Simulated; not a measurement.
```yaml
crystal:
  periodic: [true, true, true]
  atoms:
    - {symbol: Mo, position_ang: [-0.093820, 0.060716, 0.698680]}
    - {symbol: N, position_ang: [-0.309587, 0.200585, 2.331759]}
    - {symbol: N, position_ang: [1.868479, -0.046268, 0.427577]}
    - {symbol: C, position_ang: [2.437797, -0.170921, -0.907012]}
    - {symbol: C, position_ang: [2.900040, -0.017485, 1.453220]}
    - {symbol: H, position_ang: [3.118324, 0.681848, -1.145374]}
    - {symbol: H, position_ang: [1.648365, -0.189267, -1.688403]}
    - {symbol: H, position_ang: [3.032500, -1.109908, -1.015437]}
    - {symbol: H, position_ang: [2.444126, 0.079711, 2.455328]}
    - {symbol: H, position_ang: [3.515838, -0.949134, 1.433391]}
    - {symbol: H, position_ang: [3.600433, 0.838594, 1.298117]}
    - {symbol: N, position_ang: [-0.898699, 1.693672, -0.090332]}
    - {symbol: C, position_ang: [-0.897212, 1.911997, -1.529882]}
    - {symbol: C, position_ang: [-1.537497, 2.791281, 0.620556]}
    - {symbol: H, position_ang: [-1.934499, 2.008982, -1.932086]}
    - {symbol: H, position_ang: [-0.412595, 1.071234, -2.070668]}
    - {symbol: H, position_ang: [-0.346243, 2.843619, -1.804870]}
    - {symbol: H, position_ang: [-1.527581, 2.602757, 1.709547]}
    - {symbol: H, position_ang: [-1.014744, 3.758678, 0.424396]}
    - {symbol: H, position_ang: [-2.597418, 2.922540, 0.293580]}
    - {symbol: N, position_ang: [-1.039665, -1.602606, 0.174281]}
    - {symbol: C, position_ang: [-1.768857, -2.511333, 1.046121]}
    - {symbol: C, position_ang: [-1.064062, -2.049092, -1.211997]}
    - {symbol: H, position_ang: [-2.838758, -2.597520, 0.737082]}
    - {symbol: H, position_ang: [-1.733828, -2.153577, 2.091183]}
    - {symbol: H, position_ang: [-1.336136, -3.540384, 1.009346]}
    - {symbol: H, position_ang: [-0.502661, -1.356420, -1.874880]}
    - {symbol: H, position_ang: [-0.604965, -3.060738, -1.326691]}
    - {symbol: H, position_ang: [-2.107067, -2.111560, -1.606561]}
basis:
  gaussian: {orbitals: def2-mTZVPP}
total_charge: 1
magnetization: {spin_polarized: true, initial_magnetization: 1}
hamiltonian: {xc: {name: revPBE0}, dispersion: d4}
scf: {omitted_lower_state_checks: [starts]}
```

```sh
$ dft run in.yaml --threads 2 --pin off --events-out ev --progress --plain --max-ram 32768MiB --backend cuda --devices 0, --max-vram 18GiB
```

It prints (some lines left out):

```
Error: YAML parse error: error: line 2 column 3: crystal: missing field `lattice` (a structure is typed as `lattice` and `atoms`, a molecule's as `atoms` in Å alone, or read from a run's directory, `checkpoint`)
 --> <input>:2:3
1 | crystal:
2 |   periodic: [true, true, true]
3 |   atoms:
4 |     - {symbol: Mo, position_ang: [-0.093820, 0.060716, 0.698680]}
```

Something in this input is off. What?

The species is marked periodic without a cell. The input was rejected before any iteration.

The run behind this (29 atoms in its input) lasted 0.05 s of wall time on one NVIDIA H100 GPU, with 2 threads of AMD EPYC 7R13. The host and GPU were shared, and the program was a development build.
